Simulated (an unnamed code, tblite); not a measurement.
Removing and adding an electron: Ti(OPh)Me3 (C₉H₁₄OTi). The state is a singlet with charge 0. Geometry: r2SCAN-D4/def2-SVP. The unnamed code, gas phase; energy differences of separate SCF runs; the oxidised species was run as a doublet alone; the reduced species was run as a doublet alone.

Cartesian coordinates in Å:
```
Ti 0.233 1.234 -1.241
O -0.036 -0.003 0.016
C -0.207 -0.944 0.959
C -1.308 -0.871 1.828
C -1.480 -1.853 2.806
C -0.565 -2.905 2.927
C 0.530 -2.971 2.058
C 0.715 -1.997 1.075
H -2.013 -0.042 1.720
H -2.339 -1.793 3.482
H -0.705 -3.671 3.695
H 1.250 -3.790 2.145
H 1.565 -2.033 0.388
C -1.269 2.651 -1.204
H -1.124 3.305 -2.087
H -1.199 3.267 -0.290
H -2.274 2.198 -1.257
C 0.268 0.355 -3.107
H 0.653 1.096 -3.833
H -0.758 0.066 -3.402
H 0.912 -0.541 -3.130
C 2.040 2.177 -0.924
H 2.876 1.465 -1.049
H 2.089 2.612 0.091
H 2.145 2.988 -1.669
```

The xTB rows come from tblite. HOMO above LUMO, or a gap near zero within one spin, warns that the state may not be the lowest or that an electron is smeared out.

(1) Estimate orbital energies and vertical ionisation energies and electron affinities at: GFN1-xTB; GFN2-xTB; PBE-D4/def2-TZVP; B97M-V/def2-TZVP; PBE0-D4/def2-TZVP.

Answers

(1) 
| level | −HOMO (eV) | vertical IE (eV) | −LUMO (eV) | vertical EA (eV) | HOMO–LUMO gap (eV) | IE − EA (eV) | remarks |
| --- | --- | --- | --- | --- | --- | --- | --- |
| GFN1-xTB | 11.08 | 13.26 | 9.16 | 6.61 | 1.92 | 6.65 | – |
| GFN2-xTB | 9.37 | 11.79 | 7.21 | 4.71 | 2.16 | 7.07 | – |
| PBE-D4/def2-TZVP | 5.70 | 7.94 | 2.65 | 0.28 | 3.06 | 7.66 | HOMO above zero (-1 doublet), gap within one spin near zero (+1 doublet), restricted SCF unstable in HF (singlet) |
| B97M-V/def2-TZVP | 5.82 | 8.01 | 2.42 | 0.25 | 3.40 | 7.77 | HOMO above zero (-1 doublet), restricted SCF unstable in HF (singlet) |
| PBE0-D4/def2-TZVP | 6.63 | 8.21 | 1.52 | 0.44 | 5.10 | 7.77 | HOMO above zero (-1 doublet), restricted SCF unstable in HF (singlet) |

   A HOMO above zero means that the electron is unbound at that level or that self-interaction error raises the level; the energy of removing that electron tells which. Raw xTB energy differences between charge states are shifted by several eV; the methods need an empirical correction for them. Sets without diffuse functions give affinities that are too small.

Wall times with 25 atoms in the input: PBE-D4/def2-TZVP single point in the unnamed code (3 runs), 16 to 59 s each on 4 threads; PBE0-D4/def2-TZVP single point in the unnamed code (3 runs), 26 to 62 s each on 4 threads; B97M-V/def2-TZVP single point in the unnamed code (3 runs), 43 s to 2.7 min each on 4 threads. They ran on Intel Xeon Platinum 8259CL. Each time covers all that its run computed. The hosts were shared with other jobs. The unnamed code was a development build.
